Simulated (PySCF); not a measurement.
C$_{5}$H$_{15}$NSi, charge +1, doublet, at a GFN2-xTB geometry of the parent state (a state made from the parent by changing its charge; the spin is typed, not shown lowest); DF-HF/def2-SV(P) (PySCF).

Here is a job for PySCF.
```python
from pyscf import gto, scf

mol = gto.Mole()
mol.atom = '''
    C     1.57728109   -0.97884587    0.86862673
    N     1.05933660    0.03831098    0.01085137
    C     1.88358693    0.20531294   -1.13954831
    Si   -0.72466261    0.17922970   -0.24839225
    C    -1.02441826   -1.82072731   -0.62550832
    C    -1.57245390    0.15116704    1.49286724
    C    -0.61199743    2.20495463   -0.28358420
    H     0.92164005   -1.10135491    1.72733376
    H     1.68023416   -1.96381810    0.37063770
    H     2.58239685   -0.70068828    1.23399359
    H     1.93586803   -0.70437511   -1.77323812
    H     1.48777384    1.01296506   -1.74941614
    H     2.91949801    0.45440604   -0.85114577
    H    -0.75699879   -2.45055323    0.22693042
    H    -2.06163978   -2.04831079   -0.87484671
    H    -0.41466588   -2.14857084   -1.46989035
    H    -0.94088575    0.58602052    2.26803415
    H    -1.84672348   -0.85193819    1.81482390
    H    -2.48918410    0.73777265    1.46880076
    H    -1.60791395    2.64194643   -0.20234817
    H    -0.17671458    2.58983354   -1.20646087
    H    -0.01475471    2.59810409    0.54120472
'''
mol.basis = 'def2-sv(p)'
mol.charge = 1
mol.spin = 1
mol.verbose = 4
mol.build()

mf = scf.UHF(mol)
mf = mf.density_fit(auxbasis='def2-universal-jkfit')
mf.kernel()
mf.analyze()
```

What the program printed (banner, timings and long lists left out):

```
PySCF version 2.14.0

[INPUT] verbose = 4
[INPUT] num. atoms = 22
[INPUT] num. electrons = 65
[INPUT] charge = 1
[INPUT] spin (= nelec alpha-beta = 2S) = 1
[INPUT] symmetry False subgroup None
[INPUT] Mole.unit = angstrom
[INPUT] Symbol           X                Y                Z      unit          X                Y                Z       unit  Magmom
[...]
nuclear repulsion = 411.12213656086
number of shells = 74
number of NR pGTOs = 240
number of NR cGTOs = 132
basis = def2-sv(p)
ecp = {}

******** <class 'pyscf.df.df_jk.DFUHF'> ********
method = DFUHF
initial guess = minao
damping factor = 0
level_shift factor = 0
DIIS = <class 'pyscf.scf.diis.CDIIS'>
diis_start_cycle = 1
diis_space = 8
diis_damp = 0
SCF conv_tol = 1e-09
SCF conv_tol_grad = None
SCF max_cycles = 50
direct_scf = False
number electrons alpha = 33  beta = 32
Set gradient conv threshold to 3.16228e-05
******** <class 'pyscf.df.df.DF'> ********
auxbasis = def2-universal-jkfit
init E= -541.754286089349

cycle= 1 E= -540.691520917757  delta_E= 1.06  |g|= 0.415  |ddm|=  2.9
cycle= 2 E= -540.817231381164  delta_E= -0.126  |g|= 0.176  |ddm|= 0.778
cycle= 3 E= -540.839490219912  delta_E= -0.0223  |g|= 0.0753  |ddm|= 0.218
cycle= 4 E= -540.845851895908  delta_E= -0.00636  |g|= 0.0256  |ddm|= 0.138
cycle= 5 E= -540.847121596789  delta_E= -0.00127  |g|= 0.0145  |ddm|= 0.0478
cycle= 6 E= -540.847620483209  delta_E= -0.000499  |g|= 0.0052  |ddm|= 0.0405
cycle= 7 E= -540.847692125423  delta_E= -7.16e-05  |g|= 0.00309  |ddm|= 0.0144
cycle= 8 E= -540.84772116191  delta_E= -2.9e-05  |g|= 0.0017  |ddm|= 0.00966
cycle= 9 E= -540.847733129412  delta_E= -1.2e-05  |g|= 0.000846  |ddm|= 0.00711
cycle= 10 E= -540.847736139768  delta_E= -3.01e-06  |g|= 0.000449  |ddm|= 0.0036
cycle= 11 E= -540.847736973003  delta_E= -8.33e-07  |g|= 0.000248  |ddm|= 0.00198
cycle= 12 E= -540.847737246724  delta_E= -2.74e-07  |g|= 0.000141  |ddm|= 0.00128
cycle= 13 E= -540.847737335166  delta_E= -8.84e-08  |g|= 8.88e-05  |ddm|= 0.000723
cycle= 14 E= -540.8477373738  delta_E= -3.86e-08  |g|= 5.21e-05  |ddm|= 0.000505
cycle= 15 E= -540.847737388774  delta_E= -1.5e-08  |g|= 2.52e-05  |ddm|= 0.000372
cycle= 16 E= -540.847737391668  delta_E= -2.89e-09  |g|= 1.06e-05  |ddm|= 0.000172
cycle= 17 E= -540.847737391993  delta_E= -3.25e-10  |g|= 5.82e-06  |ddm|= 4.85e-05
Extra cycle  E= -540.847737392052  delta_E= -5.89e-11  |g|= 4.26e-06  |ddm|= 1.03e-05
converged SCF energy = -540.847737392052  <S^2> = 0.76820794  2S+1 = 2.0181258
**** SCF Summaries ****
Total Energy =                        -540.847737392052068
Nuclear Repulsion Energy =             411.122136560860099
One-electron Energy =                -1544.653120343589308
Two-electron Energy =                  592.683246390677141
Two-electron Coulomb Energy =          650.630160462217987
DFT Exchange-Correlation Energy =      -57.946914071540846
**** MO energy ****
                             alpha | beta                alpha | beta
[...]
To work with the spin densities directly, `use mulliken_meta_spin()` only printing them here.

 ** Mulliken spin pop alpha/beta on meta-lowdin orthogonal AOs **
 ** Mulliken Spin Density (per AO)  **
spin_pop of  0 C 1s        0.00000
spin_pop of  0 C 2s       -0.01376
spin_pop of  0 C 3s        0.00010
spin_pop of  0 C 2px      -0.01611
spin_pop of  0 C 2py      -0.03248
spin_pop of  0 C 2pz      -0.02776
spin_pop of  0 C 3px       0.00015
spin_pop of  0 C 3py       0.00057
spin_pop of  0 C 3pz       0.00019
spin_pop of  0 C 3dxy     -0.00003
spin_pop of  0 C 3dyz     -0.00009
spin_pop of  0 C 3dz^2     0.00012
spin_pop of  0 C 3dxz      0.00019
spin_pop of  0 C 3dx2-y2    0.00054
spin_pop of  1 N 1s       -0.00001
spin_pop of  1 N 2s        0.07167
spin_pop of  1 N 3s        0.00008
spin_pop of  1 N 2px       0.09698
spin_pop of  1 N 2py       0.56710
spin_pop of  1 N 2pz       0.25262
spin_pop of  1 N 3px       0.00015
spin_pop of  1 N 3py       0.00210
spin_pop of  1 N 3pz       0.00099
[...]
spin_pop of  6 C 2px      -0.00030
spin_pop of  6 C 2py       0.00005
spin_pop of  6 C 2pz       0.00081
spin_pop of  6 C 3px       0.00011
spin_pop of  6 C 3py      -0.00001
spin_pop of  6 C 3pz      -0.00002
spin_pop of  6 C 3dxy      0.00002
spin_pop of  6 C 3dyz      0.00001
spin_pop of  6 C 3dz^2     0.00001
spin_pop of  6 C 3dxz      0.00000
spin_pop of  6 C 3dx2-y2    0.00002
spin_pop of  7 H 1s        0.00465
spin_pop of  7 H 2s        0.00004
spin_pop of  8 H 1s        0.05811
spin_pop of  8 H 2s        0.00013
spin_pop of  9 H 1s        0.02742
spin_pop of  9 H 2s        0.00032
spin_pop of  10 H 1s        0.06123
spin_pop of  10 H 2s        0.00017
spin_pop of  11 H 1s        0.00581
spin_pop of  11 H 2s        0.00004
spin_pop of  12 H 1s        0.02734
spin_pop of  12 H 2s        0.00028
spin_pop of  13 H 1s       -0.00369
spin_pop of  13 H 2s        0.00004
spin_pop of  14 H 1s       -0.00043
spin_pop of  14 H 2s        0.00006
spin_pop of  15 H 1s       -0.00561
spin_pop of  15 H 2s        0.00001
spin_pop of  16 H 1s       -0.00061
spin_pop of  16 H 2s        0.00001
spin_pop of  17 H 1s       -0.00042
spin_pop of  17 H 2s        0.00001
spin_pop of  18 H 1s       -0.00062
spin_pop of  18 H 2s       -0.00001
spin_pop of  19 H 1s        0.00108
spin_pop of  19 H 2s        0.00001
spin_pop of  20 H 1s       -0.00015
spin_pop of  20 H 2s        0.00000
spin_pop of  21 H 1s       -0.00129
spin_pop of  21 H 2s        0.00023
 ** Mulliken Spin Density (per atom)  **
spin density of  0 C =     -0.08836
spin density of  1 N =      0.98988
spin density of  2 C =     -0.09155
spin density of  3 Si =     -0.09043
spin density of  4 C =      0.09639
spin density of  5 C =      0.00850
spin density of  6 C =      0.00140
spin density of  7 H =      0.00469
spin density of  8 H =      0.05824
spin density of  9 H =      0.02774
spin density of  10 H =      0.06140
spin density of  11 H =      0.00585
spin density of  12 H =      0.02762
spin density of  13 H =     -0.00365
spin density of  14 H =     -0.00037
spin density of  15 H =     -0.00559
spin density of  16 H =     -0.00061
spin density of  17 H =     -0.00041
spin density of  18 H =     -0.00063
spin density of  19 H =      0.00109
spin density of  20 H =     -0.00015
spin density of  21 H =     -0.00106
 ** Mulliken pop alpha/beta on meta-lowdin orthogonal AOs **
 ** Mulliken pop       alpha | beta **
In total            33.00000 | 32.00000
 ** Mulliken atomic charges   ( Nelec_alpha | Nelec_beta ) **
charge of  0C =     -0.12778  (     3.01971      3.10807 )
charge of  1N =     -0.04859  (     4.01924      3.02935 )
charge of  2C =     -0.13280  (     3.02063      3.11217 )
charge of  3Si =      0.90696  (     6.50130      6.59173 )
charge of  4C =     -0.38834  (     3.24236      3.14597 )
charge of  5C =     -0.48913  (     3.24882      3.24032 )
charge of  6C =     -0.40289  (     3.20214      3.20074 )
charge of  7H =      0.11649  (     0.44410      0.43941 )
charge of  8H =      0.12621  (     0.46601      0.40777 )
charge of  9H =      0.12179  (     0.45297      0.42524 )
charge of  10H =      0.12716  (     0.46712      0.40572 )
charge of  11H =      0.11135  (     0.44725      0.44140 )
charge of  12H =      0.12588  (     0.45087      0.42325 )
charge of  13H =      0.11772  (     0.43932      0.44296 )
charge of  14H =      0.12496  (     0.43734      0.43770 )
charge of  15H =      0.09350  (     0.45045      0.45605 )
charge of  16H =      0.09363  (     0.45288      0.45349 )
charge of  17H =      0.08910  (     0.45524      0.45566 )
charge of  18H =      0.10607  (     0.44665      0.44728 )
charge of  19H =      0.11675  (     0.44217      0.44108 )
charge of  20H =      0.09496  (     0.45245      0.45259 )
charge of  21H =      0.11701  (     0.44097      0.44203 )

WARN: System has nonzero charge 1; the dipole moment is origin-dependent.
Location of origin: [0. 0. 0.]

Dipole moment(X, Y, Z, Debye):  2.82698, -0.90116, -1.53700
```
